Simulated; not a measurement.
Consider the formal exchange of groups at a Te–C bond: `[TeH]C1[O][AlH][SiH2]1` + `OBO` → `OB(O)[TeH]` + `C1[O][AlH][SiH2]1`.

Computed with an electronic-structure code on PBE0-D4/def2-TZVP structures; ΔE is electronic, products minus reactants. CBS: MP2 limit from def2 TZ/QZ plus the TZ coupled-cluster correction, frozen cores. This one scheme is used for every species. DFT in def2-TZVPP. B3LYP here is the variant with VWN-RPA as its local correlation; programs differ in this. def2 core potentials past Kr. For Te outer-core shells are correlated without core-valence functions, which leaves a few kJ/mol of doubt a bond. Each species was taken in one conformer, which may not be the lowest.

CCSD(T)/CBS gives -48.4 kJ/mol.

Question: Another level gave -49.0 kJ/mol. Which?
A. HF/def2-TZVPP
B. B3LYP-D4/def2-TZVPP
C. B2PLYP/def2-TZVPP
D. PBE/def2-TZVPP

Answer: B. B3LYP-D4 -49.0, PBE -57.2, HF/def2-TZVPP -64.0, B2PLYP -53.1 kJ/mol.

Largest T1 diagnostic among the species: 0.016.

From PBE to PBE0 (25 % exact exchange), in def2-TZVPP and without D4, ΔE moves by −4.0 kJ/mol. The D4 term adds +7.3 kJ/mol with B3LYP and +4.0 kJ/mol with PBE0; it sums over pairs of atoms, weighted by their polarisabilities, and B3LYP, whose exchange is more repulsive, gets the larger term. In def2-TZVPP, CCSD(T) changes the Hartree–Fock value by +12.5 kJ/mol (the triples alone add +3.0 kJ/mol) and MP2 changes it by +14.7 kJ/mol.

CCSD(T)/CBS has its own doubt, a few kJ/mol and more with outer-core shells, so smaller differences from it don't rank the levels.

Wall-clock times of runs on species here (6 to 10 atoms): B3LYP-D4/def2-TZVPP single point (4 runs), 2.8 to 8 s each on 2 to 4 threads; PBE0-D4/def2-TZVP vibrational analysis (2 runs), 83 to 92 s each on 2 threads. They ran on various AMD EPYC, Arm Neoverse and Intel Xeon processors (where recorded). Some hosts were shared, so the times are rough. The program was a development build.
